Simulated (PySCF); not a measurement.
The same groups moved round the core (butadiene methoxy). All species are isolated molecules in the gas phase. One relaxed conformer stands for each flexible species; it need not be the lowest. Strings in code marks are SMILES.

The HOMO from two functionals at the same geometries (B3LYP-D3(BJ)/def2-TZVP), both in PySCF: PBE-D3(BJ)/def2-TZVP and B3LYP-D3(BJ)/def2-TZVP. B3LYP has the VWN-RPA correlation part, as in Gaussian. 

```json
[
 {"species": "`C=CC(=C)OC` (C–C–C–O torsion 0°, C–C–O–C torsion 0°)", "PBE-D3(BJ)/def2-TZVP (eV)": "-5.41", "B3LYP-D3(BJ)/def2-TZVP (eV)": "-6.26"},
 {"species": "`C=C/C=C/OC` (C–C–C–C torsion -180°, C–C–O–C torsion 0°)", "PBE-D3(BJ)/def2-TZVP (eV)": "-5.03", "B3LYP-D3(BJ)/def2-TZVP (eV)": "-5.84"},
 {"species": "`C=C/C=C\\OC` (C–C–C–C torsion -180°, C–C–O–C torsion 180°)", "PBE-D3(BJ)/def2-TZVP (eV)": "-4.92", "B3LYP-D3(BJ)/def2-TZVP (eV)": "-5.74"}
]
```

Over these rows, drawn at random from the members with no instability flagged (it was tested for open shells, ions and some series alone), PBE minus B3LYP-D3(BJ): mean +0.83 eV, from +0.82 eV to +0.85 eV.
